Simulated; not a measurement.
Task: The mean radii <r> (bohr) of the occupied orbitals of an atom or ion are listed with their occupations. All-electron calculation, Dirac Kohn-Sham, BLYP, spin-unpolarised, spherical densities, finite nucleus; Fermi nuclear charge, rms radius of each element as measured or else 0.836 A^(1/3) + 0.57 fm. Program: a radial shooting solver on a logarithmic mesh with Libxc functionals.

| orbital | occ. | <r> |
|---|---|---|
| 1s1/2 | 2 | 0.01125 |
| 2s1/2 | 2 | 0.04625 |
| 2p1/2 | 2 | 0.03662 |
| 2p3/2 | 4 | 0.04863 |
| 3s1/2 | 2 | 0.1214 |
| 3p1/2 | 2 | 0.1130 |
| 3p3/2 | 4 | 0.1344 |
| 3d3/2 | 4 | 0.1150 |
| 3d5/2 | 6 | 0.1211 |
| 4s1/2 | 2 | 0.2613 |
| 4p1/2 | 2 | 0.2575 |
| 4p3/2 | 4 | 0.2977 |
| 4d3/2 | 4 | 0.2904 |
| 4d5/2 | 6 | 0.3016 |
| 4f5/2 | 6 | 0.2826 |
| 4f7/2 | 8 | 0.2879 |
| 5s1/2 | 2 | 0.5259 |
| 5p1/2 | 2 | 0.5389 |
| 5p3/2 | 4 | 0.6222 |
| 5d3/2 | 4 | 0.6730 |
| 5d5/2 | 6 | 0.7006 |
| 6s1/2 | 2 | 1.145 |
| 6p1/2 | 2 | 1.263 |
| 6p3/2 | 4 | 1.546 |
| 5f5/2 | 6 | 0.9311 |
| 5f7/2 | 8 | 0.9622 |
| 7s1/2 | 2 | 3.320 |
| 6d3/2 | 2 | 2.727 |

Name the element and its charge. Open shells, if any, fill j = l - 1/2 first.

Result: Z = 104, rutherfordium, charge 0: Rf in [Rn] 5f14 6d2 7s2. The 1s radius gives Z: for a bare nucleus <r> = (2 gamma + 1)/(2Z) with gamma = sqrt(1 - (Z/c)^2), 0.01107 bohr for Z = 104, and screening makes it slightly larger (0.01125 here). The occupations add up to 104, and the charge is Z minus that.

Cost: the run behind this took 0.23 s (wall time) on one thread (processor not recorded).
